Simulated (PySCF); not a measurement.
Compound: C5H7N2 (charge +1).
Geometry (GFN2-xTB, Å), atoms numbered from 1 in this order:
```
atom  x, y, z in Å
C1    -2.4274    0.5001    0.0640
C2    -1.4822   -0.2914   -0.4138
N3    -0.1072   -0.1648   -0.1409
C4     0.8483   -1.0020   -0.6508
C5     2.0548   -0.5856   -0.1795
N6     1.8136    0.4971    0.6087
C7     0.5051    0.7398    0.6233
H8    -2.2408    1.3330    0.7191
H9    -3.4555    0.3268   -0.1993
H10   -1.7032   -1.1204   -1.0700
H11    0.6103   -1.8200   -1.3008
H12    3.0362   -0.9792   -0.3500
H13    2.5159    1.0310    1.1039
H14    0.0313    1.5352    1.1640
```

A PySCF run (density fitting, gas phase, GFN2-xTB geometry) gave HOMO -11.03 eV, LUMO -7.01 eV and E = -303.691 Eh.

**Question.** Which of these levels was it?
A. PBE0/pcSseg-1
B. PBE/6-311+G(2d,p)
C. PBE0/def2-SVPD
D. PBE0/Sadlej pVTZ
E. PBE0/pcSseg-0

**Answer.** B. It is PBE/6-311+G(2d,p). All candidates on this geometry:

| level and settings | kind | basis functions | SCF cycles | E (Eh) | HOMO (eV) | LUMO (eV) |
| --- | --- | --- | --- | --- | --- | --- |
| PBE/6-311+G(2d,p), grid level 4, damping 0.2 at the start, DIIS from the seventh cycle | GGA | 231 | 24 | -303.6912 | -11.03 | -7.01 |
| PBE0/Sadlej pVTZ, energy threshold 1e-06 Eh | global hybrid | 231 | 8 | -303.6903 | -12.06 | -6.07 |
| PBE0/def2-SVPD | global hybrid | 196 | 14 | -303.4297 | -12.12 | -6.10 |
| PBE0/pcSseg-1 | global hybrid | 154 | 14 | -303.5925 | -12.14 | -6.07 |
| PBE0/pcSseg-0, start guess huckel | global hybrid | 77 | 11 | -302.9425 | -12.32 | -6.12 |

The nearest other candidate, by the summed differences of HOMO and LUMO, is PBE0/Sadlej pVTZ: its HOMO differs by -1.03 eV and its LUMO by +0.94 eV. Cycle counts include a coarse-grid stage where the run had one. All basis functions are spherical, in the Pople sets too.

Cost: 5 timed runs behind this (inputs of 14 atoms) took 20 s to 4 min of wall time each (median 37 s), on one thread of Intel Xeon Platinum 8175M. Of these: PBE0/pcSseg-0 NMR shielding, 20 s; PBE0/pcSseg-1 NMR shielding, 30 s; TDDFT PBE0/def2-SVPD, 37 s; PBE/6-311+G(2d,p) indirect spin-spin coupling, 4 min. Each time covers all that its run computed. The hosts were shared, so the times are rough.
